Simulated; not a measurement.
`F[Si]O[SiH3]` + `CO[SiH2]SC` → `CS[Si]O[SiH3]` + `CO[SiH2]F`  (redistribution)

Computed with an electronic-structure code on PBE0-D4/def2-TZVP structures; ΔE is electronic, products minus reactants. CCSD(T)/CBS adds triple-zeta CCSD(T) − MP2 to the extrapolated MP2 energy (def2 sets, frozen cores). Functionals use def2-TZVPP. Each species was taken in one conformer, which may not be the lowest.

```json
{"level": "PBE-D4", "ΔE (kJ/mol)": "1.9", "difference from CCSD(T)/CBS": "-0.5"}
{"level": "BLYP-D4", "ΔE (kJ/mol)": "1.0", "difference from CCSD(T)/CBS": "-1.4"}
{"level": "B97M-V", "ΔE (kJ/mol)": "3.0", "difference from CCSD(T)/CBS": "0.6"}
{"level": "PBE0-D4", "ΔE (kJ/mol)": "2.3", "difference from CCSD(T)/CBS": "-0.1"}
{"level": "BHLYP-D4", "ΔE (kJ/mol)": "1.8", "difference from CCSD(T)/CBS": "-0.6"}
{"level": "CAM-B3LYP-D4", "ΔE (kJ/mol)": "5.2", "difference from CCSD(T)/CBS": "2.8"}
{"level": "ωB97M-V", "ΔE (kJ/mol)": "9.0", "difference from CCSD(T)/CBS": "6.6"}
{"level": "B2PLYP", "ΔE (kJ/mol)": "1.1", "difference from CCSD(T)/CBS": "-1.3"}
{"level": "BLYP", "ΔE (kJ/mol)": "0.1", "difference from CCSD(T)/CBS": "-2.3"}
{"level": "r2SCANh", "ΔE (kJ/mol)": "-0.8", "difference from CCSD(T)/CBS": "-3.2"}
{"level": "CAM-B3LYP", "ΔE (kJ/mol)": "4.9", "difference from CCSD(T)/CBS": "2.5"}
{"level": "HF/def2-SVP", "ΔE (kJ/mol)": "0.9", "difference from CCSD(T)/CBS": "-1.5"}
{"level": "CCSD/def2-SVP", "ΔE (kJ/mol)": "2.0", "difference from CCSD(T)/CBS": "-0.4"}
{"level": "CCSD(T)/def2-SVP", "ΔE (kJ/mol)": "0.4", "difference from CCSD(T)/CBS": "-2.0"}
{"level": "HF/def2-QZVPP", "ΔE (kJ/mol)": "2.2", "difference from CCSD(T)/CBS": "-0.2"}
{"level": "SCS-MP2/def2-QZVPP", "ΔE (kJ/mol)": "2.6", "difference from CCSD(T)/CBS": "0.2"}
{"level": "CCSD(T)/CBS", "ΔE (kJ/mol)": "2.4", "difference from CCSD(T)/CBS": "0"}
```

Largest T1 diagnostic among the species: 0.014.

Leaving LDA and LC-ωPBE aside and taking each functional with its dispersion term where it has one, the values, not all of them listed here, spread over 10.0 kJ/mol, from r2SCAN-D4 to ωB97M-V.

CCSD(T)/CBS has its own doubt, a few kJ/mol and more with outer-core shells, so smaller differences from it don't rank the levels.

Wall times of runs on species here (7 to 13 atoms): BLYP-D4/def2-TZVPP single point (4 runs), 1.6 to 9.5 s each on 2 to 4 threads, plus one NVIDIA H100 GPU for one of the runs; CAM-B3LYP-D4/def2-TZVPP single point (4 runs), 3.5 to 8.5 s each on 2 to 4 threads, plus one NVIDIA H100 GPU for one of the runs; B97M-V/def2-TZVPP single point (4 runs), 6 to 14 s each on 2 to 4 threads, plus one NVIDIA H100 GPU for one of the runs; PBE0-D4/def2-TZVP vibrational analysis (4 runs), 80 s to 2.5 min each on 2 to 4 threads, plus one NVIDIA H100 GPU for one of the runs. They ran on AMD EPYC 7R13 or Intel Xeon Platinum 8488C (where recorded). Some hosts and some GPUs were shared, so the times are rough. The program was a development build.
